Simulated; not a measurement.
Stepwise reaction of `CB(C)O[SiH3]` with hydrogen chloride, as a gas-phase model of exchange steps in deposition or etching. ΔE in kJ/mol; ΔG adds harmonic PBE0-D4 terms to CCSD(T)/CBS, at 1 bar.

Computed with an electronic-structure code on PBE0-D4/def2-TZVP structures; ΔE is electronic, products minus reactants. CBS: MP2 limit from def2 TZ/QZ plus the TZ coupled-cluster correction, frozen cores. This one scheme is used for every species. DFT in def2-TZVPP. B3LYP here is the variant with VWN-RPA as its local correlation; programs differ in this. One conformer a species, not always the lowest.

```
step                                        reaction  PBE-D4  B3LYP-D4  ωB97M-V  CCSD(T)/CBS  ΔG(400 K)
   1    `CB(C)O[SiH3]` + HCl → `CB(Cl)O[SiH3]` + CH₄  -105.0    -105.9   -104.6       -103.5      -90.0
   2  `CB(Cl)O[SiH3]` + HCl → `[SiH3]OB(Cl)Cl` + CH₄   -74.7     -75.0    -72.6        -70.9      -61.3
```

(1) By hand: ΔE of the 2 steps together at CCSD(T)/CBS.

Results:

(1) (-103.5) + (-70.9) = -174.4 kJ/mol, or -87.2 kJ/mol a step.

In ΔE each step is higher than the one before. All are downhill at CCSD(T)/CBS. ΔG lies between -90.0 and -61.3 kJ/mol a step. PBE-D4 differs from CCSD(T)/CBS by -3.8 to -1.5 kJ/mol a step. Isolated molecules leave out the surface, adducts and barriers. Largest T1 diagnostic: 0.012.

Wall-clock times of runs on species here (2 to 14 atoms): PBE-D4/def2-TZVPP single point (5 runs), 0.25 to 5 s each; B3LYP-D4/def2-TZVPP single point (5 runs), 0.25 to 9.5 s each; PBE0-D4/def2-TZVP relaxation (5 runs), 0.65 s to 5 min each; PBE0-D4/def2-TZVP vibrational analysis (5 runs), 1.5 s to 5.7 min each. They ran on 2 to 4 threads of Arm Neoverse V2 (where recorded). Some hosts were shared, and the program was a development build.
